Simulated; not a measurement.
Initial-state core-level shifts of the radon ion Rn+ when its valence configuration changes from [Hg] 6p5. Calculated with a radial shooting solver on a logarithmic mesh with Libxc functionals: scalar-relativistic Kohn-Sham, BLYP, spin-polarised, spherical densities, finite nucleus; open shells are filled with parallel spins first (spin-orbit coupling, left out, can overturn this in heavy ions); Fermi nuclear charge, rms radius 5.6915 fm. Shifts are changes of the shell-averaged eigenvalues in eV (positive: less bound); the change of the density at the nucleus, which sets a Mossbauer isomer shift, is in e/bohr^3, on a base of 4.096e+06.

valence,2s,4s,5s,5p,density at nucleus
[Xe] 4f14 5d10 6s1 6p6,-1.760,-1.775,-1.726,-1.697,-558.3
[Xe] 4f14 5d10 6s1.5 6p5.5,-0.885,-0.892,-0.868,-0.854,-277.1
[Xe] 4f14 5d9 6s2 6p6,-7.542,-7.132,-6.336,-5.899,+126.5
[Xe] 4f14 5d9.5 6s2 6p5.5,-3.763,-3.564,-3.178,-2.963,+63.0
[Xe] 4f13 5d10 6s2 6p6,-25.895,-24.024,-11.564,-9.780,+436.2
[Xe] 4f13.5 5d10 6s2 6p5.5,-12.850,-11.959,-5.775,-4.883,+216.3

Time and hardware: 7 timed runs behind this took 0.28 to 0.29 s of wall time each (median 0.29 s), on one thread (processor not recorded).
